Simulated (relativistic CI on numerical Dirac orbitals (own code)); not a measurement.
Sensitivity of the levels of Cm LXVII to α and to the nuclear radius

Method of calculation: Dirac-Coulomb-Breit CI, orbitals from a KLI potential per configuration, derivatives by finite differences, unscaled Slater integrals, QED left out (own radial code, finite nucleus).

CI space (outside the closed core [Ar] 3d10): 4s², 4s4p, 4p², 4s4d, 4s4f, 4d², 4p4d, 4f². Levels of other configurations are missing.

With x = (α/α₀)² − 1 an excitation energy changes as ω = ω₀ + qx; K = 2q/ω₀ is the relative enhancement. Terms are leading LS components, so labels can repeat. The field-shift factor is F = δν/δ⟨r²⟩ for the transition from the lowest level.

Lowest level 4s² ¹S0.

| Level | ω₀ (cm⁻¹) | q (cm⁻¹) | F (GHz/fm²) |
| --- | --- | --- | --- |
| 4s4p ³P°0 | 1171263 | 362600 | -19200 |
| 4s4p ³P°1 | 1268154 | 385800 | -19200 |
| 4p² ³P0 | 2656171 | 780300 | -38500 |
| 4s4p ³P°2 | 4428773 | 5.052e+06 | -22200 |
| 4s4p ¹P°1 | 4630932 | 5.044e+06 | -22100 |
| 4p² ³P1 | 5831060 | 5.442e+06 | -41500 |
| 4p² ¹D2 | 5844903 | 5.428e+06 | -40600 |
| 4s4d ³D1 | 6366076 | 5.195e+06 | -22000 |
| 4s4d ³D2 | 6431749 | 5.223e+06 | -22700 |
| 4s4d ³D3 | 7017105 | 5.883e+06 | -22000 |
| 4s4d ¹D2 | 7121217 | 5.894e+06 | -22400 |
| 4p4d ³F°2 | 7595079 | 5.576e+06 | -41400 |
| 4p4d ³D°1 | 7812932 | 5.596e+06 | -41400 |
| 4p4d ³P°2 | 8365313 | 6.276e+06 | -41400 |
| 4p4d ³F°3 | 8371285 | 6.277e+06 | -41000 |
| 4s4f ³F°2 | 8995399 | 5.87e+06 | -21900 |
| 4s4f ³F°3 | 9008722 | 5.896e+06 | -21900 |
| 4p² ³P2 | 9119528 | 1.01e+07 | -44300 |
| 4s4f ³F°4 | 9186038 | 6.064e+06 | -21800 |
| 4p² ¹S0 | 9219713 | 1.011e+07 | -44400 |
| 4s4f ¹F°3 | 9246560 | 6.095e+06 | -22300 |
| 4p4d ³D°2 | 10942857 | 1.026e+07 | -44400 |
| 4p4d ³P°0 | 10982515 | 1.026e+07 | -44400 |

At this charge energies of transitions that change n are usually good to better than 1 %, and those within a shell (Δn = 0) to a few per cent.

(1) Which transition from the lowest level has the largest |K|?

## Answers

(1) 4s4p ³P°2 at 4428773 cm⁻¹, K = 2.28.
